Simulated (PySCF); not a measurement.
H$_{5}$GeMgN (SMILES [NH2][Mg][GeH3]), singlet, geometry from GFN2-xTB (such geometries of metal compounds can be far from the true shape).

The PySCF input:
```python
from pyscf import gto, scf, dft, solvent

mol = gto.M(
    atom='''
Mg    0.26617056    1.22102758   -0.53707774
N    -0.81207045    2.12638915   -1.77237066
H    -1.24698601    3.03328076   -1.64154849
H    -0.70246454    2.03068423   -2.77718849
Ge    0.13463109   -0.93078152    0.63743613
H     0.84736679   -2.14739934    0.05188352
H     0.54759678   -1.14166926    2.09106185
H    -1.26326168   -1.52694284    0.72936278
''',
    basis='6-31g',
    verbose=3,
)

mf = dft.RKS(mol)
mf.xc = 'pbe0'
mf = mf.PCM()
mf.with_solvent.method = 'IEF-PCM'
mf.with_solvent.eps = 7.4257
mf.with_solvent.vdw_scale = 1.4
mf.kernel()
```

What does this run give for the Mulliken (on the basis functions themselves) charges in atom order, HOMO energy, number of basis functions?


```yaml
Mulliken (on the basis functions themselves) charges in atom order: Mg1 0.91, N2 -1.14, H3 0.31, H4 0.31, Ge5 -0.20, H6 -0.07, H7 -0.07, H8 -0.06
HOMO energy: -6.07 eV
number_of_basis_functions: 59
```
